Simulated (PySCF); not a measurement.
Compound: CH₆N₂OSi₂.
Z-matrix (Å and degrees, PBE0-D3(BJ)/def2-SVP geometry), rows numbered from 1:
```
O 
C   1  1.2090
N   2  1.3609  1  123.73
Si  3  1.7732  2  139.55  1  -179.97
N   4  1.7389  3   85.56  2   179.63
Si  5  1.7523  4   95.95  3     0.07
H   2  1.1170  1  122.00  3   179.96
H   4  1.4935  3  114.12  2   -63.23
H   4  1.4934  3  114.48  2    62.18
H   5  1.0094  4  132.05  3  -178.80
H   6  1.4897  3  114.69  2   -63.74
H   6  1.4896  3  114.47  2    64.16
```

Computed, not measured: PySCF 2.14.0, PBE0-D3(BJ)/def2-SVP geometry optimisation, gas phase.

Masses are those of the commonest isotopes; rigid-rotor values at the optimised geometry. The values belong to one conformer with, in the numbering `[O:1]=[CH:2][N:3]1[SiH2:4][NH:5][SiH2:6]1`, O1–C2–N3–Si4 180°.

Problem. Give the principal moments of inertia and the rotational constants in cm⁻¹.

Solution. Ia = 120.16, Ib = 258.23, Ic = 366.51 u·Å²; 505379 MHz·u·Å²/I gives 4206, 1957 and 1379 MHz, that is A = 0.14030, B = 0.06528, C = 0.04599 cm⁻¹.

Problem. What kind of rotor is it?

Solution. An asymmetric top; Ray's κ = -0.591.

Problem. What does the inertial defect say?

Solution. Not planar: Δ = Ic − Ia − Ib = -11.87 u·Å². For a rigid frame Δ = −2 Σ m c², so Σ m c² = 5.94 u·Å² lies off the ab plane, practically all of it from hydrogen. The atom farthest from that plane is 1.22 Å away.

Problem. Give the coordinates in the principal-axis frame, origin at the centre of mass.

Solution. The sense of each axis is arbitrary; atoms in the order of the calculation.
```csv
atom,mass (u),a (Å),b (Å),c (Å)
O1,15.995,2.642,-0.046,0.000
C2,12.000,1.720,0.735,-0.002
N3,14.003,0.412,0.359,0.002
Si4,27.977,-1.203,1.092,0.001
N5,14.003,-1.797,-0.543,-0.002
Si6,27.977,-0.221,-1.308,0.001
H7,1.008,1.879,1.840,-0.006
H8,1.008,-1.503,1.909,1.215
H9,1.008,-1.506,1.920,-1.205
H10,1.008,-2.732,-0.922,-0.019
H11,1.008,0.114,-2.101,-1.215
H12,1.008,0.117,-2.097,1.219
```

Problem. Which lines would a microwave search look for?

Solution. The dipole components are |μa| = 4.03 D, |μb| = 0.62 D, |μc| = 0.04 D. Intensities carry the squares of the components, which stand as 1.00 : 0.02 : 0.00 (a : b : c). Some of the stronger lines:

```
type  branch         J(Ka,Kc)    MHz  lower level (cm⁻¹)
   a       Q  3(2,1) ← 3(2,2)    472               1.006
   a       Q  1(1,0) ← 1(1,1)    578               0.186
   a       Q  2(1,1) ← 2(1,2)   1735               0.390
   a       R  1(0,1) ← 0(0,0)   3336               0.000
   a       Q  3(1,2) ← 3(1,3)   3459               0.693
   b       Q  2(1,1) ← 2(0,2)   3503               0.331
   b       R  2(0,2) ← 1(1,1)   4325               0.186
   b       Q  3(1,2) ← 3(0,3)   4677               0.652
   b       R  1(1,1) ← 0(0,0)   5585               0.000
   a       R  2(1,2) ← 1(1,1)   6094               0.186
   b       Q  3(2,1) ← 3(1,2)   6419               0.808
   a       R  2(0,2) ← 1(0,1)   6574               0.111
   a       R  2(1,1) ← 1(1,0)   7250               0.206
   b       R  3(0,3) ← 2(1,2)   7865               0.390
   b       Q  2(2,1) ← 2(1,2)   8481               0.390
   a       R  3(1,3) ← 2(1,2)   9084               0.390
   a       R  3(0,3) ← 2(0,2)   9634               0.331
   a       R  3(2,2) ← 2(2,1)  10008               0.672
   a       R  3(2,1) ← 2(2,0)  10382               0.676
   a       R  3(1,2) ← 2(1,1)  10808               0.447
   b       R  2(2,0) ← 1(1,1)  14673               0.186
   b       R  3(2,2) ← 2(1,1)  16755               0.447
   b       R  3(3,1) ← 2(2,0)  22657               0.676
   b       R  3(3,0) ← 2(2,1)  22765               0.672
```

Problem. Estimate the classical rotational partition function at 50 K, 200 K and 500 K.

Solution. Point group Cs, symmetry number σ = 1; q = (√π/σ)·√((kT/h)³/(ABC)), k/h = 20836.6 MHz/K: 17700 at 50 K, 142000 at 200 K, 559000 at 500 K.

No PBE0-D3(BJ)/def2-SVP frequencies stand behind this structure, so it isn't proved a minimum. No vibrational averaging or centrifugal distortion is included, and the geometry carries the error of its method. Quadrupole hyperfine structure (14N) is left out.

Run time: the PBE0-D3(BJ)/def2-SVP geometry optimisation behind this (12 atoms in its input) took 54 s of wall time on one thread of Intel Xeon Platinum 8488C, with a peak memory of 0.49 GiB. The host was shared with other jobs, which can slow a run.
